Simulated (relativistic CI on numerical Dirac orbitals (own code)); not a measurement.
Line list: Forbidden lines, Lr44+

Computed by Dirac-Coulomb-Breit CI, separate exchange-only KLI orbitals for each configuration, model QED, unscaled Slater integrals (own radial code, finite nucleus).

Configuration list (outside the closed core [Ar] 3d10): 4s²4p⁶4d¹⁰4f¹³, 4s²4p⁶4d⁹4f¹⁴, 4s²4p⁶4d¹⁰4f¹²5s, 4s²4p⁶4d¹⁰4f¹¹5s², 4s²4p⁶4d¹⁰4f¹²5p, 4s²4p⁵4d¹⁰4f¹⁴, 4s²4p⁶4d¹⁰4f¹¹5s5p, 4s²4p⁶4d¹⁰4f¹²5d, 4s²4p⁶4d⁹4f¹³5s, 4s²4p⁶4d¹⁰4f¹¹5p², 4s²4p⁶4d⁹4f¹²5s², 4s4p⁶4d¹⁰4f¹⁴, 4s²4p⁶4d⁸4f¹⁴5s, 4s²4p⁶4d¹⁰4f¹²5f, 4s²4p⁶4d⁹4f¹³5p, 4s²4p⁶4d¹⁰4f¹²6s. Levels of other configurations are missing.

| λ vac (Å) | Lower | Upper | Type | A (s⁻¹) | log gf |
| --- | --- | --- | --- | --- | --- |
| 45.379 | 4s²4p⁶4d¹⁰4f¹²5p ²I°13/2 [28] | 4s²4p⁶4d¹⁰4f¹¹5s² ²L°17/2 [115] | E2 | 3.08e+04 | -6.77 |
| 334.38 | 4s²4p⁶4d¹⁰4f¹¹5s² ⁴I°15/2 [98] | 4s²4p⁶4d¹⁰4f¹¹5s² ²L°17/2 [115] | M1 | 4.70e+03 | -5.85 |
| 342.86 | 4s²4p⁶4d¹⁰4f¹²5s ⁴F3/2 [17] | 4s²4p⁶4d¹⁰4f¹²5s ²S1/2 [26] | M1 | 1.52e+04 | -6.27 |
| 360.79 | 4s²4p⁶4d¹⁰4f¹²5s ⁴H13/2 [3] | 4s²4p⁶4d¹⁰4f¹²5s ²I11/2 [19] | M1 | 1.34e+03 | -6.50 |
| 362.17 | 4s²4p⁶4d¹⁰4f¹²5s ⁴H13/2 [3] | 4s²4p⁶4d¹⁰4f¹²5s ²I13/2 [18] | M1 | 3.71e+04 | -4.99 |
| 382.10 | 4s²4p⁶4d¹⁰4f¹²5s ⁴P3/2 [20] | 4s²4p⁶4d¹⁰4f¹²5s ²S1/2 [26] | M1 | 2.36e+05 | -4.99 |
| 382.13 | 4s²4p⁶4d¹⁰4f¹²5s ²H11/2 [4] | 4s²4p⁶4d¹⁰4f¹²5s ²I11/2 [19] | M1 | 3.46e+04 | -5.04 |
| 398.75 | 4s²4p⁶4d¹⁰4f¹²5s ²P1/2 [21] | 4s²4p⁶4d¹⁰4f¹²5s ²S1/2 [26] | M1 | 1.20e+05 | -5.24 |
| 443.41 | 4s²4p⁶4d¹⁰4f¹²5s ²D3/2 [8] | 4s²4p⁶4d¹⁰4f¹²5s ²P1/2 [21] | M1 | 6.35e+04 | -5.43 |
| 451.39 | 4s²4p⁶4d¹⁰4f¹²5s ⁴F5/2 [14] | 4s²4p⁶4d¹⁰4f¹²5s ²D3/2 [24] | M1 | 1.61e+05 | -4.70 |
| 460.19 | 4s²4p⁶4d¹⁰4f¹²5s ²D5/2 [7] | 4s²4p⁶4d¹⁰4f¹²5s ⁴P3/2 [20] | M1 | 6.54e+04 | -5.08 |
| 491.75 | 4s²4p⁶4d¹⁰4f¹²5s ⁴H11/2 [11] | 4s²4p⁶4d¹⁰4f¹²5s ²H9/2 [23] | M1 | 1.75e+05 | -4.20 |
| 495.94 | 4s²4p⁶4d¹⁰4f¹¹5s² ⁴I°13/2 [104] | 4s²4p⁶4d¹⁰4f¹¹5s² ⁴I°11/2 [120] | M1 | 2.77e+05 | -3.91 |
| 502.67 | 4s²4p⁶4d¹⁰4f¹²5s ⁴F9/2 [5] | 4s²4p⁶4d¹⁰4f¹²5s ²F7/2 [15] | M1 | 7.65e+04 | -4.63 |
| 516.73 | 4s²4p⁶4d¹⁰4f¹²5s ⁴H9/2 [10] | 4s²4p⁶4d¹⁰4f¹²5s ⁴H7/2 [22] | M1 | 1.61e+05 | -4.29 |
| 517.54 | 4s²4p⁶4d¹⁰4f¹²5s ²H11/2 [4] | 4s²4p⁶4d¹⁰4f¹²5s ²G9/2 [13] | M1 | 1.40e+04 | -5.25 |
| 524.19 | 4s²4p⁶4d¹⁰4f¹²5s ⁴F9/2 [5] | 4s²4p⁶4d¹⁰4f¹²5s ²G9/2 [13] | M1 | 6.01e+04 | -4.61 |
| 531.41 | 4s²4p⁶4d¹⁰4f¹²5s ⁴H13/2 [3] | 4s²4p⁶4d¹⁰4f¹²5s ⁴H11/2 [11] | M1 | 1.49e+05 | -4.12 |
| 531.98 | 4s²4p⁶4d¹⁰4f¹³ ²F°7/2 [1] | 4s²4p⁶4d¹⁰4f¹³ ²F°5/2 [2] | M1 | 1.02e+05 | -4.59 |
| 536.51 | 4s²4p⁶4d¹⁰4f¹²5s ²F7/2 [6] | 4s²4p⁶4d¹⁰4f¹²5s ⁴F5/2 [14] | M1 | 1.02e+05 | -4.58 |
| 538.01 | 4s²4p⁶4d¹⁰4f¹²5s ⁴F9/2 [5] | 4s²4p⁶4d¹⁰4f¹²5s ⁴F7/2 [12] | M1 | 3.16e+04 | -4.96 |
| 541.57 | 4s²4p⁶4d¹⁰4f¹²5s ²D3/2 [8] | 4s²4p⁶4d¹⁰4f¹²5s ⁴F3/2 [17] | M1 | 8.16e+04 | -4.84 |
| 543.43 | 4s²4p⁶4d¹⁰4f¹²5s ²D5/2 [7] | 4s²4p⁶4d¹⁰4f¹²5s ⁴P5/2 [16] | M1 | 8.01e+04 | -4.67 |
| 546.93 | 4s²4p⁶4d¹⁰4f¹²5s ²G9/2 [13] | 4s²4p⁶4d¹⁰4f¹²5s ²H9/2 [23] | M1 | 4.26e+04 | -4.72 |
| 562.38 | 4s²4p⁶4d¹⁰4f¹²5s ⁴F7/2 [12] | 4s²4p⁶4d¹⁰4f¹²5s ⁴H7/2 [22] | M1 | 2.42e+04 | -5.04 |
| 563.24 | 4s²4p⁶4d¹⁰4f¹¹5s² ⁴I°15/2 [98] | 4s²4p⁶4d¹⁰4f¹¹5s² ⁴I°13/2 [104] | M1 | 1.75e+05 | -3.93 |
| 568.19 | 4s²4p⁶4d¹⁰4f¹²5s ²F7/2 [6] | 4s²4p⁶4d¹⁰4f¹²5s ⁴F7/2 [12] | M1 | 4.71e+04 | -4.74 |
| 579.33 | 4s²4p⁶4d¹⁰4f¹²5s ²H11/2 [4] | 4s²4p⁶4d¹⁰4f¹²5s ⁴H9/2 [10] | M1 | 1.28e+05 | -4.19 |
| 586.67 | 4s²4p⁶4d¹⁰4f¹²5s ⁴F3/2 [17] | 4s²4p⁶4d¹⁰4f¹²5s ²D3/2 [24] | M1 | 5.93e+04 | -4.91 |
| 587.36 | 4s²4p⁶4d¹⁰4f¹²5s ⁴F9/2 [5] | 4s²4p⁶4d¹⁰4f¹²5s ⁴H11/2 [11] | M1 | 4.77e+03 | -5.53 |
| 587.67 | 4s²4p⁶4d¹⁰4f¹²5s ⁴F9/2 [5] | 4s²4p⁶4d¹⁰4f¹²5s ⁴H9/2 [10] | M1 | 3.82e+03 | -5.70 |
| 606.99 | 4s²4p⁶4d¹⁰4f¹²5s ²F7/2 [15] | 4s²4p⁶4d¹⁰4f¹²5s ⁴H7/2 [22] | M1 | 1.37e+04 | -5.22 |
| 623.87 | 4s²4p⁶4d¹⁰4f¹²5s ²F7/2 [6] | 4s²4p⁶4d¹⁰4f¹²5s ⁴H9/2 [10] | M1 | 5.33e+03 | -5.51 |
| 736.70 | 4s²4p⁶4d¹⁰4f¹²5s ⁴P1/2 [9] | 4s²4p⁶4d¹⁰4f¹²5s ²P1/2 [21] | M1 | 2.33e+04 | -5.42 |
| 748.72 | 4s²4p⁶4d¹⁰4f¹²5s ²D3/2 [8] | 4s²4p⁶4d¹⁰4f¹²5s ⁴F5/2 [14] | M1 | 1.29e+04 | -5.19 |
| 801.19 | 4s²4p⁶4d¹⁰4f¹²5s ⁴P1/2 [9] | 4s²4p⁶4d¹⁰4f¹²5s ⁴P3/2 [20] | M1 | 2.03e+04 | -5.11 |
| 1081.2 | 4s²4p⁶4d¹⁰4f¹²5s ²D5/2 [7] | 4s²4p⁶4d¹⁰4f¹²5s ⁴P1/2 [9] | E2 | 2.99e+00 | -8.98 |
| 1113.8 | 4s²4p⁶4d¹⁰4f¹²5s ²D3/2 [8] | 4s²4p⁶4d¹⁰4f¹²5s ⁴P1/2 [9] | E2 | 1.69e+00 | -9.20 |
| 1113.8 | 4s²4p⁶4d¹⁰4f¹²5s ²D3/2 [8] | 4s²4p⁶4d¹⁰4f¹²5s ⁴P1/2 [9] | M1 | 4.80e+01 | -7.75 |
| 1122.6 | 4s²4p⁶4d¹⁰4f¹²5s ⁴H9/2 [10] | 4s²4p⁶4d¹⁰4f¹²5s ²I11/2 [19] | M1 | 7.85e+02 | -5.75 |
| 1137.2 | 4s²4p⁶4d¹⁰4f¹²5s ⁴H11/2 [11] | 4s²4p⁶4d¹⁰4f¹²5s ²I13/2 [18] | M1 | 1.14e+03 | -5.51 |
| 6462.0 | 4s²4p⁶4d¹⁰4f¹²5s ⁴H13/2 [3] | 4s²4p⁶4d¹⁰4f¹²5s ²H11/2 [4] | M1 | 4.58e+01 | -5.46 |

Terms are leading LS components. Brackets give the number of a level in order of energy, since labels repeat. The list gives strong lines, with weight on those to low levels, among the lowest 200 of 1749 levels, so that lines to higher ones, which can be the strongest, are missing. Levels whose partners in the same complex of configurations lie outside the list can be far off, and so can their lines. Rates are taken at the computed energies, electric ones in the length gauge.

At this charge energies of transitions that change n are usually good to better than 1 %, and those within a shell (Δn = 0) to a few per cent.

LS names give the leading component of a level, which can be under half, so a name can repeat, a term be missing and a line seem to break the LS rules.

Time and hardware: the calculation behind this took 1.5 s of wall time on one thread (processor not recorded).
